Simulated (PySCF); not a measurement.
C$_{4}$H$_{4}$N (SMILES [c-]1ccc[nH]1), charge -1, singlet, geometry from GFN2-xTB (in this run its highest filled SCF level lies above zero, so its values depend strongly on the basis, on diffuse functions most of all); CCSD/STO-3G in PySCF.

Starting point, a job that works:

Here is a job for PySCF.
```python
from pyscf import gto, scf, cc

mol = gto.Mole()
mol.atom = '''
    H    -0.00206189    0.03049081    2.12624397
    N    -0.00126690    0.06226066    1.11454632
    C    -0.00536836    1.24878006    0.38025704
    C     0.00402321   -1.07819475    0.34249460
    C    -0.00216324    0.74976132   -0.93377641
    C     0.00353821   -0.66177312   -0.96168226
    H     0.00762357   -2.07251365    0.77880786
    H    -0.00381748    1.36563644   -1.83533637
    H     0.00694517   -1.31087927   -1.83529748
'''
mol.basis = 'sto-3g'
mol.charge = -1
mol.verbose = 4
mol.build()

mf = scf.RHF(mol)
mf.kernel()

mycc = cc.CCSD(mf)
mycc.kernel()
print('E(CCSD) = %.10f' % mycc.e_tot)
mf.analyze()
```

It converges to -205.74062 Eh.

Edit:
```diff
-    N    -0.00126690    0.06226066    1.11454632
+N    -0.00126690    0.06226066
```

Problem. What happens when this is run?

Solution. The z coordinate of atom 2 was lost. The program stops before any SCF cycle: `ValueError: Coordinates error in N    -0.00126690    0.06226066`.

Edit:
```diff
 mol.atom = '''
-    H    -0.00206189    0.03049081    2.12624397
-    N    -0.00126690    0.06226066    1.11454632
-    C    -0.00536836    1.24878006    0.38025704
-    C     0.00402321   -1.07819475    0.34249460
-    C    -0.00216324    0.74976132   -0.93377641
-    C     0.00353821   -0.66177312   -0.96168226
-    H     0.00762357   -2.07251365    0.77880786
-    H    -0.00381748    1.36563644   -1.83533637
-    H     0.00694517   -1.31087927   -1.83529748
+H    -0.00389641    0.05761928    4.01801878
+N    -0.00239409    0.11765560    2.10618730
+C    -0.01014473    2.35985230    0.71858166
+C     0.00760277   -2.03749279    0.64722099
+C    -0.00408793    1.41684355   -1.76458168
+C     0.00668625   -1.25056995   -1.81731609
+H     0.01440646   -3.91648319    1.47173356
+H    -0.00721399    2.58067886   -3.46828309
+H     0.01312447   -2.47720280   -3.46820959
 '''
```

Problem. Predict the outcome of the edited job.

Solution. Coordinates in bohr were typed where the program reads ångström. The run doesn't converge: `CCSD not converged`.

Edit:
```diff
 mf = scf.RHF(mol)
-mf.kernel()
```

Problem. What does the program do after this edit?

Solution. The SCF wasn't run ahead of the correlated step. The program accepts it and gives the same energy as the correct input, -205.74062 Eh, so here the slip does no harm.

Edit:
```diff
-    N    -0.00126690    0.06226066    1.11454632
+Nn    -0.00126690    0.06226066    1.11454632
```

Problem. What does the program do after this edit?

Solution. The element symbol of atom 2 was typed as Nn. The program stops before any SCF cycle: `RuntimeError: Unsupported atom symbol NN`.
